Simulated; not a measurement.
Cu(acnac)(C2H4) (C₇H₁₂CuNO). The state is a singlet with charge 0. Geometry r2SCAN-D4/def2-SVP.

Cartesian coordinates in Å:
```
Cu 1.082 -0.689 -0.786
O 0.441 -1.100 0.977
C -0.499 -0.446 1.539
C -0.881 -0.903 2.931
C -1.197 0.643 0.987
C -0.976 1.222 -0.286
C -1.815 2.425 -0.649
N -0.069 0.788 -1.144
H -0.715 -0.099 3.665
H -1.950 -1.169 2.978
H -0.277 -1.776 3.210
H -1.981 1.091 1.604
H -2.856 2.301 -0.317
H -1.811 2.608 -1.734
H -1.420 3.325 -0.149
H -0.057 1.330 -2.006
C 2.523 -1.989 -1.220
C 2.322 -1.100 -2.280
H 3.339 -1.840 -0.504
H 2.080 -2.992 -1.233
H 1.730 -1.392 -3.155
H 2.989 -0.241 -2.426
```

The 6-31G sets use Cartesian d functions. LC-ωPBE has ω = 0.4 bohr⁻¹. B3LYP takes the VWN-RPA correlation. The restricted singlet is unstable towards broken spin symmetry in Hartree–Fock (as tested in another run); at HF/6-31G, LDA (SPW92)/def2-TZVP, PBE-D4/def2-SVP, B3LYP-D4/6-31G and others this wasn't settled.

(1) Estimate the orbital energies around the gap (eV) with HF/6-31G, LDA (SPW92)/def2-TZVP, PBE-D4/def2-SVP, B3LYP-D4/6-31G, LC-ωPBE/def2-TZVP.

Results:

(1) 
```json
{"orbital": "HOMO−9", "HF/6-31G": "-13.66", "LDA (SPW92)/def2-TZVP": "-8.55", "PBE-D4/def2-SVP": "-8.26", "B3LYP-D4/6-31G": "-9.40", "LC-ωPBE/def2-TZVP": "-12.74"}
{"orbital": "HOMO−8", "HF/6-31G": "-13.39", "LDA (SPW92)/def2-TZVP": "-7.97", "PBE-D4/def2-SVP": "-7.63", "B3LYP-D4/6-31G": "-8.78", "LC-ωPBE/def2-TZVP": "-12.17"}
{"orbital": "HOMO−7", "HF/6-31G": "-13.22", "LDA (SPW92)/def2-TZVP": "-7.90", "PBE-D4/def2-SVP": "-7.59", "B3LYP-D4/6-31G": "-8.40", "LC-ωPBE/def2-TZVP": "-11.97"}
{"orbital": "HOMO−6", "HF/6-31G": "-12.82", "LDA (SPW92)/def2-TZVP": "-7.11", "PBE-D4/def2-SVP": "-6.71", "B3LYP-D4/6-31G": "-7.69", "LC-ωPBE/def2-TZVP": "-11.18"}
{"orbital": "HOMO−5", "HF/6-31G": "-12.34", "LDA (SPW92)/def2-TZVP": "-6.46", "PBE-D4/def2-SVP": "-6.06", "B3LYP-D4/6-31G": "-6.93", "LC-ωPBE/def2-TZVP": "-10.83"}
{"orbital": "HOMO−4", "HF/6-31G": "-11.63", "LDA (SPW92)/def2-TZVP": "-6.22", "PBE-D4/def2-SVP": "-5.80", "B3LYP-D4/6-31G": "-6.69", "LC-ωPBE/def2-TZVP": "-10.55"}
{"orbital": "HOMO−3", "HF/6-31G": "-11.60", "LDA (SPW92)/def2-TZVP": "-6.21", "PBE-D4/def2-SVP": "-5.79", "B3LYP-D4/6-31G": "-6.58", "LC-ωPBE/def2-TZVP": "-10.43"}
{"orbital": "HOMO−2", "HF/6-31G": "-10.60", "LDA (SPW92)/def2-TZVP": "-6.06", "PBE-D4/def2-SVP": "-5.70", "B3LYP-D4/6-31G": "-6.49", "LC-ωPBE/def2-TZVP": "-10.21"}
{"orbital": "HOMO−1", "HF/6-31G": "-8.91", "LDA (SPW92)/def2-TZVP": "-5.32", "PBE-D4/def2-SVP": "-4.95", "B3LYP-D4/6-31G": "-5.68", "LC-ωPBE/def2-TZVP": "-9.01"}
{"orbital": "HOMO", "HF/6-31G": "-7.85", "LDA (SPW92)/def2-TZVP": "-5.01", "PBE-D4/def2-SVP": "-4.59", "B3LYP-D4/6-31G": "-5.34", "LC-ωPBE/def2-TZVP": "-8.20"}
{"orbital": "LUMO", "HF/6-31G": "3.48", "LDA (SPW92)/def2-TZVP": "-1.65", "PBE-D4/def2-SVP": "-1.19", "B3LYP-D4/6-31G": "-0.45", "LC-ωPBE/def2-TZVP": "1.72"}
{"orbital": "LUMO+1", "HF/6-31G": "3.85", "LDA (SPW92)/def2-TZVP": "-1.46", "PBE-D4/def2-SVP": "-1.07", "B3LYP-D4/6-31G": "0.14", "LC-ωPBE/def2-TZVP": "2.03"}
{"orbital": "LUMO+2", "HF/6-31G": "3.95", "LDA (SPW92)/def2-TZVP": "-0.25", "PBE-D4/def2-SVP": "0.13", "B3LYP-D4/6-31G": "1.15", "LC-ωPBE/def2-TZVP": "2.17"}
{"orbital": "LUMO+3", "HF/6-31G": "4.21", "LDA (SPW92)/def2-TZVP": "0.48", "PBE-D4/def2-SVP": "1.03", "B3LYP-D4/6-31G": "1.23", "LC-ωPBE/def2-TZVP": "3.54"}
{"orbital": "LUMO+4", "HF/6-31G": "5.05", "LDA (SPW92)/def2-TZVP": "0.62", "PBE-D4/def2-SVP": "1.29", "B3LYP-D4/6-31G": "2.02", "LC-ωPBE/def2-TZVP": "3.89"}
{"orbital": "LUMO+5", "HF/6-31G": "5.23", "LDA (SPW92)/def2-TZVP": "0.92", "PBE-D4/def2-SVP": "1.74", "B3LYP-D4/6-31G": "2.18", "LC-ωPBE/def2-TZVP": "4.08"}
```

Run times: 5 timed runs behind this (inputs of 22 atoms) needed 2.2 to 15 s of wall time each (median 4.9 s), on 4 threads of Arm Neoverse V1. Of these: B3LYP-D4/6-31G single point, 4.5 s; PBE-D4/def2-SVP single point, 4.9 s; LC-wPBE/def2-TZVP single point, 15 s. Launch command: `dft run in.yaml --threads 4 --pin off --events-out ev --progress --plain --max-ram 6963MiB`. Each time covers all that its run computed. The hosts were shared with other jobs. The program was a development build.
